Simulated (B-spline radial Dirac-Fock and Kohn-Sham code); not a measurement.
## The K (1s) hole of radium ions: width and yield against charge

These are calculated numbers from a radial atomic solver; the model is independent-particle rates on relativistic LDA orbitals of the hole state (multipoles up to L = 3, Coulomb Auger matrix elements, transition energies from Dirac-Fock). Tabulated ground configurations, configuration averages; single configurations, so decays that open only by mixing (as 1s 2s² with 1s 2p² in Be-like ions) are missing and such tiny yields are far too low.

| ion | configuration | radiative (eV) | non-radiative (eV) | yield |
| --- | --- | --- | --- | --- |
| Ra | [Rn] 7s2 | 75.9 | 1.92 | 0.975 |
| Ra⁺ | [Rn] 7s1 | 75.9 | 1.92 | 0.975 |
| Ra²⁺ | [Xe] 4f14 5d10 6s2 6p6 | 75.9 | 1.92 | 0.975 |
| Ra³⁺ | [Xe] 4f14 5d10 6s2 6p5 | 75.9 | 1.92 | 0.975 |
| Ra⁴⁺ | [Xe] 4f14 5d10 6s2 6p4 | 75.9 | 1.92 | 0.975 |
| Ra⁵⁺ | [Xe] 4f14 5d10 6s2 6p3 | 75.9 | 1.92 | 0.975 |
| Ra⁶⁺ | [Xe] 4f14 5d10 6s2 6p2 | 75.9 | 1.92 | 0.975 |
| Ra⁷⁺ | [Xe] 4f14 5d10 6s2 6p1 | 75.8 | 1.92 | 0.975 |
